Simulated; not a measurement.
Reaction (hydrogenolysis of a B–O bond): `OB1BC1` + H₂ → `B1BC1` + H₂O

Calculated with an electronic-structure code (gas phase, PBE0-D4/def2-TZVP geometries, no zero-point term in ΔE). CCSD(T)/CBS is the MP2 limit (def2-TZVPP, def2-QZVPP) plus CCSD(T) − MP2 in def2-TZVPP, frozen cores. This one scheme is used for every species. Functionals use def2-TZVPP. B3LYP here is the variant with VWN-RPA as its local correlation; programs differ in this. One conformer a species, not always the lowest. Close contacts that the SMILES don't draw, and that count in the energies: H···B 1.43 Å in `B1BC1`.

```csv
level,ΔE (kcal/mol)
r2SCAN-D4,21.3
B97M-V,21.1
r2SCAN0-D4,20.2
BHLYP-D4,20.7
B3LYP,20.6
BHLYP,20.1
HF/def2-SVP,22.9
CCSD(T)/def2-TZVPP,19.7
```

Q: What does CCSD(T)/CBS give? (Best estimate.)

A: The calculation gave: +18.5 kcal/mol. The listed levels differ from it by 2.8, 2.6, 1.7, 2.2, 2.1, 1.6, 4.4, 1.2 kcal/mol.

Q: What do rigid-rotor, harmonic-oscillator terms from PBE0-D4/def2-TZVP frequencies (298.15 K, 1 bar) make of the CCSD(T)/CBS value? (Best estimate.)

A: The calculation gave: ΔZPE = +3.1 kcal/mol, ΔH = +21.3 kcal/mol, ΔS = 31 J/(mol·K), ΔG = +19.1 kcal/mol.

Largest T1 diagnostic among the species: 0.013.

At CCSD(T), def2-SVP lies +6.6 kcal/mol from the extrapolated value and def2-TZVPP +1.2 kcal/mol. The D4 term adds +0.9 kcal/mol with B3LYP and +0.5 kcal/mol with PBE0; it sums over pairs of atoms, weighted by their polarisabilities, and B3LYP, whose exchange is more repulsive, gets the larger term.

CCSD(T)/CBS has its own doubt, a few kJ/mol and more with outer-core shells, so smaller differences from it don't rank the levels.

Wall-clock times of runs on species here (2 to 8 atoms): CCSD(T)/def2-SVP single point (4 runs), 0.1 to 1.4 s each; CCSD(T)/def2-QZVPP single point (2 runs), 0.15 to 1.4 s each; CCSD(T)/def2-TZVPP single point (4 runs), 0.1 to 27 s each; PBE0-D4/def2-TZVP vibrational analysis (4 runs), 0.15 to 60 s each. They ran on 2 threads of AMD EPYC 9B14 or Arm Neoverse V2 (where recorded). Some hosts were shared, so the times are rough. The program was a development build.
